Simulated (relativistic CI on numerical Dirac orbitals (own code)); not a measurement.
# One change at a time: Rg42+

Base calculation: Dirac-Coulomb-Breit CI, separate exchange-only KLI orbitals for each configuration, model QED (radiative potential, 1s self-energy scaled to tabulated hydrogen-like ionisation energies up to Z = 110 and extrapolated), unscaled Slater integrals.

CI space (outside the closed core [Kr] 4d10 4f14): 5s2.5p6.5d, 5s2.5p6.5f, 5s2.5p5.5d2, 5s2.5p6.5g, 5s2.5p5.5d.5f, 5s2.5p6.6s, 5s.5p6.5d2, 5s2.5p5.5d.5g, 5s2.5p6.6p, 5s.5p6.5d.5f, 5s2.5p6.6d, 5s2.5p5.5d.6s, 5s.5p6.5d.5g, 5s2.5p6.6f, 5s2.5p5.5d.6p, 5s2.5p6.7s, 5s2.5p6.6g, 5s2.5p6.7p, 5p6.5d3, 5p5.5d4, 5p5.5d3.5f, 5p6.5d.5f2, 5p6.5f3, 5p5.5d2.5f2, 5p6.5f2.5g, 5p5.5d.5f3, 5p6.5f2.6s, 5s.5p6.5f2, 5s.5p5.5f3. Double excitations out of closed p, d and f shells are left out; levels of such configurations are missing from the list, as are those of other unlisted configurations, and high levels can miss mixing partners. These lack a partner that the ground configuration has and come out too high: 5s2.5p5.5d.5g, 5s2.5p5.5d.6s, 5s2.5p5.5d.6p, 5s2.5p6.6p, 5s2.5p6.6d.

Variants: (1) QED terms removed; (2) one mean potential for all configurations. Shifts of the energy above 5s2.5p6.5d 2D_3/2, in eV, for the lowest level and the first level of each name with at least 55 % of one term (blank where a level changes its place among those of its configuration and J or its character, or is not in the variant):

```tsv
Level	Base	Δ(1)	Δ(2)
5s2.5p6.5d 2D_3/2	0.000	0.000	0.000
5s2.5p6.5d 2D_5/2	39.675	-0.073	-0.003
5s2.5p5.5d2 4D°_1/2	161.948	+0.473	-0.198
5s2.5p5.5d2 4G°_9/2	200.230	+0.406	-0.192
5s2.5p5.5d2 2H°_11/2	204.077	+0.406	-0.194
5s2.5p5.5d2 2G°_9/2	211.078	+0.406	-0.196
5s2.5p5.5d2 2F°_5/2	218.459	+0.331	-0.193
5s2.5p5.5d2 2P°_1/2	228.384	+0.409	-0.200
5s2.5p5.5d2 4G°_11/2	239.630	+0.337	-0.186
5s2.5p6.5f 2F°_5/2	257.943	+0.112	-0.178
5s2.5p6.5f 2F°_7/2	270.067	+0.099	-0.178
5s2.5p6.6s 2S_1/2	333.995	-1.057	-0.354
5s2.5p6.6p 2P°_1/2	390.007	-0.341	-0.403
5s2.5p5.5d.5f 4G_5/2	400.003	+0.499	-0.366
```

At this charge energies of transitions that change n are usually good to better than 1 %, and those within a shell (Δn = 0) to a few per cent.

Ionisation energy from the two ground configurations alone: base 1561.88 eV.

LS names give the leading component of a level, which can be under half, so a name can repeat, a term be missing and a line seem to break the LS rules.

Time and hardware: 3 timed runs behind this needed 10 to 12 s of wall time each, on one thread of AMD EPYC 7B13 (Zen 3). The hosts were shared with other jobs, which can slow a run.
